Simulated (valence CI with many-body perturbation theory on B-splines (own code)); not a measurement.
**Og XIV: calculated level list**

Level of theory: valence CI with perturbative core correlation (CI+MBPT): five valence electrons over a frozen Dirac-Fock core [Rn] 5f14, a basis of 7 s, 7 p, 8 d, 6 f, 4 g, 1 h functions for each j, with the one-electron correlation potential Σ1 (screened to all orders), the two-electron term Σ2, the three-electron term Σ3, Breit, model QED; selected single and double excitations, second order for the rest, scaled by the run's own slope (own B-spline code, finite nucleus).

No measured spectrum was set against this ion. As an estimate, terms of the open shell hold to 2 to 4 % of their energy, and close levels can change places. Among the levels kept, up to 1300 cm⁻¹ of a level comes from second order outside the variational space, and about a tenth of that is noise between levels of different J, which matters for small intervals. Excitations out of the core, of the other parity, are not computed and may begin above about 49.9 eV (a cautious bound); beyond it only levels of the ground parity were kept, without lifetimes. The start configuration was taken from a lighter ion of the sequence.

Levels 91 to 118 of 118, with energies above the lowest level, (6d3/2^4 6d5/2) J=5/2. "Leading %" is the weight of the configuration and term that name the level; weights of strongly mixed levels are sums over their largest components and can fall short. In the jj column 3d3/2^4 stands for four electrons in 3d with j = 3/2.

```csv
No.,Configuration,Term,J,E (eV),Leading %,Second component,Leading jj
91,6d4 7s,2S,1/2,52.947,71,12 % 6d4 7s 2P,6d3/2 6d5/2^3 7s (79 %)
92,6d4 7s,4F,7/2,53.044,42,36 % 6d4 7s 2F,6d3/2 6d5/2^3 7s (97 %)
93,6d4 7s,2G,9/2,53.432,71,19 % 6d4 7s 4F,6d3/2 6d5/2^3 7s (96 %)
94,6d4 7s,2F,5/2,53.761,47,22 % 6d4 7s 2D,6d3/2 6d5/2^3 7s (93 %)
95,6d4 7s,2D,5/2,53.994,44,20 % 6d4 7s 2F,6d3/2 6d5/2^3 7s (88 %)
96,6d4 7s,2G,7/2,54.261,47,43 % 6d4 7s 2F,6d3/2 6d5/2^3 7s (94 %)
97,6d4 7s,2P,1/2,54.273,61,24 % 6d4 7s 4P,6d3/2 6d5/2^3 7s (91 %)
98,6d4 7s,2D,3/2,54.797,49,38 % 6d4 7s 2P,6d3/2 6d5/2^3 7s (91 %)
99,6d3 7s2,4F,3/2,57.166,46,35 % 6d3 7s2 2D,6d3/2^3 7s^2 (94 %)
100,6d4 7s,4F,9/2,58.726,42,24 % 6d4 7s 2G,6d5/2^4 7s (94 %)
101,6d4 7s,2F,7/2,60.275,42,18 % 6d4 7s 2G,6d5/2^4 7s (95 %)
102,6d4 7s,2D,5/2,60.568,43,16 % 6d4 7s 4P,6d5/2^4 7s (88 %)
103,6d4 7s,2D,3/2,61.010,46,23 % 6d4 7s 2P,6d5/2^4 7s (94 %)
104,6d4 7s,2S,1/2,64.360,45,27 % 6d4 7s 4P,6d5/2^4 7s (90 %)
105,6d3 7s2,4F,5/2,64.704,81,14 % 6d3 7s2 2D,6d3/2^2 6d5/2 7s^2 (96 %)
106,6d3 7s2,4P,3/2,65.638,38,30 % 6d3 7s2 4F,6d3/2^2 6d5/2 7s^2 (95 %)
107,6d3 7s2,2G,7/2,66.314,46,34 % 6d3 7s2 4F,6d3/2^2 6d5/2 7s^2 (93 %)
108,6d3 7s2,2H,9/2,66.329,46,40 % 6d3 7s2 2G,6d3/2^2 6d5/2 7s^2 (97 %)
109,6d3 7s2,4P,1/2,66.473,56,40 % 6d3 7s2 2P,6d3/2^2 6d5/2 7s^2 (96 %)
110,6d3 7s2,2D,5/2,69.692,40,35 % 6d3 7s2 4P,6d3/2^2 6d5/2 7s^2 (92 %)
111,6d3 7s2,4F,7/2,73.750,63,32 % 6d3 7s2 2G,6d3/2 6d5/2^2 7s^2 (96 %)
112,6d3 7s2,4F,9/2,74.409,50,40 % 6d3 7s2 2H,6d3/2 6d5/2^2 7s^2 (96 %)
113,6d3 7s2,4P,3/2,75.212,40,37 % 6d3 7s2 2D,6d3/2 6d5/2^2 7s^2 (96 %)
114,6d3 7s2,2P,1/2,75.579,57,40 % 6d3 7s2 4P,6d3/2 6d5/2^2 7s^2 (97 %)
115,6d3 7s2,2H,11/2,75.813,98,,6d3/2 6d5/2^2 7s^2 (98 %)
116,6d3 7s2,4P,5/2,75.832,40,32 % 6d3 7s2 2D,6d3/2 6d5/2^2 7s^2 (92 %)
117,6d3 7s2,2D,5/2,77.142,49,36 % 6d3 7s2 2F,6d3/2 6d5/2^2 7s^2 (95 %)
118,6d3 7s2,2F,7/2,77.222,77,19 % 6d3 7s2 2G,6d3/2 6d5/2^2 7s^2 (95 %)
```

Where two levels of one J and parity lie close, their mixing, g and order are uncertain.

The run behind this needed 25 min of wall time on one thread of Intel Xeon at 2.3 GHz. The host was shared, so the time is rough.
